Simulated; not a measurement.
Q: Neutral oganesson, 118 electrons, occupied as [Rn] 5f14 6d10 7s2 7p6 (a chosen configuration; the ground configuration is not known). Method: non-relativistic Kohn-Sham, r2SCAN, spin-polarised, spherical densities, point nucleus; meta-GGA in the generalised Kohn-Sham scheme; relativity is left out, which matters for an element this heavy; computed with a radial shooting solver on a logarithmic mesh with Libxc functionals. Some entries of the table are withheld. Estimate them.

orbital,occ.,eigenvalue (eV),<1/r> (bohr^-1)
1s,2,-168569.7,117.4
2s,2,-30822.04,28.14
2p,6,-30048.87,(1)
3s,2,-8493.283,(2)
3p,6,-8095.310,11.30
3d,10,-7351.679,(3)
4s,2,-2498.949,5.396
4p,6,-2299.384,5.328
4d,10,-1924.058,5.206
4f,14,-1395.344,5.037
5s,2,-669.2003,(4)
5p,6,(5),2.625
5d,10,-412.0579,2.463
5f,14,-194.5625,2.177
6s,2,-135.4406,1.288
6p,6,-102.1019,1.207
6d,10,-46.2817,1.021
7s,2,-15.3886,0.5278
7p,6,-7.5949,0.4470

A: 
(1) 2p <1/r> (bohr^-1): 28.19
(2) 3s <1/r> (bohr^-1): 11.33
(3) 3d <1/r> (bohr^-1): 11.28
(4) 5s <1/r> (bohr^-1): 2.703
(5) 5p eigenvalue (eV): -578.3974

Cost: the calculation behind this took 0.38 s of wall time on one thread (processor not recorded).
